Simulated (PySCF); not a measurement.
H4MgSeSi. Atoms are numbered in the order given.

```xyz
7

Mg    -0.0780    -0.3801     0.4914
Se     0.1621     1.1080    -1.4396
H      1.6288     1.0884    -1.2675
Si    -0.3544    -1.9499     2.5270
H     -1.1487    -3.1774     2.2053
H     -1.0524    -1.2900     3.6751
H      0.9589    -2.4324     3.0601
```

Coordinates come from a TPSSh-D3(BJ)/def2-SVP optimisation. Other conformers were not sampled.

Method: PBE0/def2-TZVPD run with PySCF.

ESP charges are fitted to the potential on shells at 1.4 to 2.0 van der Waals radii. Atomic charges (e):

```tsv
atom	ESP fit	IAO	meta-Löwdin
Mg1	0.60	1.27	1.17
Se2	-0.44	-0.78	?
H3	0.09	0.05	0.06
Si4	-0.20	-0.25	?
H5	-0.01	-0.09	?
H6	-0.01	-0.09	?
H7	-0.03	-0.09	?
```

Some entries are withheld; supply them. (The exact figures need the calculation; the answer reports its results.)


- Se2, meta-Löwdin: -0.75
- Si4, meta-Löwdin: -0.29
- H5, meta-Löwdin: -0.07
- H6, meta-Löwdin: -0.07
- H7, meta-Löwdin: -0.07
